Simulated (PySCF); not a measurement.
**A survey of ²⁹Si NMR shifts**

How the numbers were obtained: shielding tensors at PBE0/pcSseg-1 (GIAO), geometry from GFN2-xTB, in PySCF (averaged over atoms made equivalent by symmetry, fast rotation or ring inversion, one conformer, no solvent, no relativistic terms).

Shieldings were converted by a linear fit to measured shifts: ²⁹Si (scatter 8.9 ppm rms, 25.8 ppm with the 6 outliers that the fit left out vs TMS, solution or neat liquid). A few per cent of atoms miss by over 2 rms, more outside the fitted compound classes.

Q: Give the ²⁹Si shifts of `C#C/C=C(/Cl)[SiH2]SC`, `C=C(CN)[Si@H](N)F`, `CO[C@@H]1C=C(Cl)[SiH2]O1`, `FC[C@@H]([SiH3])C[SiH3]`.

A: 
| compound | environment | δ (ppm) |
| --- | --- | --- |
| C#C/C=C(/Cl)[SiH2]SC | silicon bonded to C, S, 2 H | -27.0 |
| C=C(CN)[Si@H](N)F | silicon bonded to C, F, N, H | -17.8 |
| CO[C@@H]1C=C(Cl)[SiH2]O1 | silicon bonded to C, O, 2 H, in a 5-membered ring | -17.7 |
| [F:1][CH2:2][C@@H:3]([SiH3:4])[CH2:5][SiH3:6] | Si4: silicon bonded to C, 3 H | -61.6 |
| [F:1][CH2:2][C@@H:3]([SiH3:4])[CH2:5][SiH3:6] | Si6: silicon bonded to C, 3 H | -61.7 |

Q: Order these by ²⁹Si shift, lowest first.
A. CC(C)O[C@@H]1CO[SiH2]S1
B. C=CS[SiH2]S
C. C=C(CC)[Si](C)(C)C
D. CC(=O)O[SiH2]OC(C)=C=O
E. CSC1=CC=C(Cl)[SiH2]1

A: E (-51.8 ppm, silicon bonded to 2 C, 2 H, in a 5-membered ring), D (-33.0 ppm, silicon bonded to 2 O, 2 H), B (-20.6 ppm, silicon bonded to 2 S, 2 H), C (-12.2 ppm, silicon bonded to 4 C), A (-0.8 ppm, silicon bonded to O, S, 2 H, in a 5-membered ring).

Timing: 9 timed runs behind this (PBE0/pcSseg-1 NMR shielding; inputs of 11 to 24 atoms) took 23 s to 1.8 min of wall time each (median 40 s), on one thread of various Arm Neoverse processors. The hosts were shared with other jobs, which can slow a run.
